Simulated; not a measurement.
Start from `O[SiH2]O[Si](O)(O)O` and change one atom or group to get `C=CO[Si](O)(O)O`.

PBE0-D4/def2-TZVP geometries, multiplicity 1. Each molecule was computed in one conformer, which needn't be the lowest.

```tsv
property	`O[SiH2]O[Si](O)(O)O`
LUMO energy (ωB97M-V/def2-TZVPP) / eV	1.67
HOMO–LUMO gap (PBE0/def2-TZVPP) / eV	8.69
LUMO energy (PBE/def2-TZVPP) / eV	-0.67
HOMO energy (B3LYP/def2-TZVPP) / eV	-8.27
size of the dipole moment (PBE/def2-TZVPP) / D	2.17
HOMO–LUMO gap (PBE/def2-TZVPP) / eV	6.30
```

Q: Give the same properties after the change, and the shifts. (Best estimate.)

A: the program gave:
```
                                      property  `C=CO[Si](O)(O)O`  shift
         LUMO energy (ωB97M-V/def2-TZVPP) / eV               1.95   0.28
          HOMO–LUMO gap (PBE0/def2-TZVPP) / eV               7.41  -1.28
             LUMO energy (PBE/def2-TZVPP) / eV              -0.42   0.25
           HOMO energy (B3LYP/def2-TZVPP) / eV              -6.69   1.58
size of the dipole moment (PBE/def2-TZVPP) / D               0.98  -1.19
           HOMO–LUMO gap (PBE/def2-TZVPP) / eV               5.28  -1.02
```

With PBE0 the HOMO rises by 1.57 eV and the LUMO rises by 0.29 eV, so the gap narrows by about 1.28 eV. PBE moves the HOMO by 1.27 eV and ωB97M-V by 1.60 eV. Dipoles are sizes alone; their direction can turn.

B3LYP here is the variant with VWN-RPA as its local correlation; programs differ in this.

Positive LUMOs are unbound, so they and the gaps depend on the basis.

Wall times of runs on species here (13 atoms): PBE0-D4/def2-TZVPP single point (2 runs), 2.9 to 3.2 s each; wB97M-V/def2-TZVPP single point (2 runs), 3.5 to 6.5 s each; PBE0-D4/def2-TZVP relaxation (2 runs), 31 to 63 s each. They ran on one NVIDIA H100 GPU, with 2 threads of AMD EPYC 7R13. The hosts and some GPUs were shared with other jobs. The program was a development build.
